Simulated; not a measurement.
The structure below was handed to an optimiser as a first guess. [Li(OH)]+ (intended: bonds Li1–O2, O2–H3), all coordinates scaled by 1.25.

```xyz
3

Li    -1.0717    -0.9134    -0.8896
O      0.1515     0.1364     0.1264
H      0.9202     0.7770     0.7632
```
Charge +1, spin multiplicity 2.

Task: Where does a relaxation with frozen-core MP2/def2-TZVP, unrestricted as run take it?

Result: After 6 energy evaluations the energy has fallen by 16.5 kcal/mol and the intended bonds are there. Against the start: Newly counted as bonds: O2–H3 (1.19 → 0.97 Å). The end point (C∞v): saddle of order 2, 155i, 155i cm⁻¹. The lowest imaginary mode moves mainly H3. The symmetry of the start probably held the run here.
Followed downhill from there, the structure relaxes by a further 0.08 kcal/mol and now the bonds are those of the previous point (now against before: sorted bond angles differing by up to 24°). The end point (Cs): minimum.

Final geometry:
```xyz
3

Li    -1.0305    -0.8226    -0.8505
O      0.2577     0.0998     0.2034
H      0.6814     0.8872     0.5927
```

At the end point <S²> of the reference = 0.76. Frozen core orbitals: 1, fewer than the noble-gas cores hold. Bonds are judged by distance (1.2 times the sum of covalent radii, 1.32 for bridging hydrogen, 1.5 where pieces are held stiffly; atoms across a flat four-ring of two O, N, S or halogen bridges, and doubly bridged s-block atoms, are not joined).
